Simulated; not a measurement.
Saddle point of CH5GaO2, singlet (CH₅GaO₂ ([CH3][O][GaH][OH]) → CH₄O ([CH3][OH]) + GaHO ([O][GaH]) (still joined by a long Ga–O bond); bonds formed: O2–H5; bonds broken: O4–H5; bonds weakened to dative contacts: Ga1–O2), PBE0-D4/def2-TZVP structure:

```xyz
9
angstrom
Ga -0.7600 -1.0907 1.2909
O -0.5146 0.1851 -0.2964
C 0.6561 0.5171 -1.0186
O -0.9403 0.4248 2.0380
H -0.6690 0.7419 0.6334
H -0.6602 -2.5907 1.0112
H 0.5027 1.4543 -1.5589
H 1.5214 0.6299 -0.3562
H 0.8638 -0.2717 -1.7436
```

Energies are electronic, without zero-point energy. Barriers and step energies count from the start structure reached by relaxing down the imaginary mode; all methods use the PBE0-D4 structures, on which another method's saddle can fall below an end. Program: an electronic-structure code. Basis: def2-TZVPP, with def2-QZVPP for the basis limit. Cores are frozen in the correlated methods. Filled d shells of the heavier atoms are correlated. The def2 sets are not built for correlating such inner shells, so the correlated values are less sure here. B3LYP uses VWN-RPA correlation. Extrapolation: Hartree–Fock as exp(−7.88 √X), correlation as X^−2.97.

| method | barrier (eV) | step energy (eV) |
| --- | --- | --- |
| SPW92 | ? | 1.636 |
| PBE-D4 | 1.659 | 1.621 |
| BLYP-D4 | 1.703 | 1.602 |
| r2SCAN-D4 | 1.866 | 1.826 |
| B97M-V | 1.992 | 1.864 |
| PBE0-D4 | 1.948 | 1.907 |
| B3LYP-D4 | 1.934 | 1.839 |
| r2SCAN0-D4 | 2.072 | 2.031 |
| BHLYP-D4 | 2.254 | 2.148 |
| CAM-B3LYP-D4 | 2.024 | 1.953 |
| wB97X-V | 2.071 | 2.001 |
| wB97M-V | 2.023 | 1.943 |
| B2PLYP | 1.927 | 1.816 |
| PBE-QIDH | 2.055 | 1.997 |
| RPA on PBE | ? | 1.810 |
| HF | 2.745 | 2.549 |
| MP2 | ? | 1.833 |
| CCSD | 2.161 | 2.057 |
| CCSD(T) | 2.009 | 1.915 |

**Question.** Fill in the withheld barriers. (To be estimated.)

**Answer.** By the calculation: SPW92 1.553; RPA on PBE 1.914; MP2 1.916 eV. Each is the energy of the saddle less that of the start structure, by the same method.

For comparison, the barrier by CCSD(T) at an estimated basis limit (MP2 extrapolated from triple and quadruple zeta, plus CCSD(T) − MP2 in triple zeta) is 2.018 eV.

No T1 diagnostic of these runs exceeds 0.021.

Labels in which every atom is bracketed show which atoms are joined, not bond orders.

For scale, one of the runs: CCSD(T)/def2-TZVPP, 211 basis functions (an equivalent command: `dft run in.yaml --threads 4`). Time: 29 s of wall clock on 4 CPU threads; the host was shared. Peak host memory: 3.4 GiB.
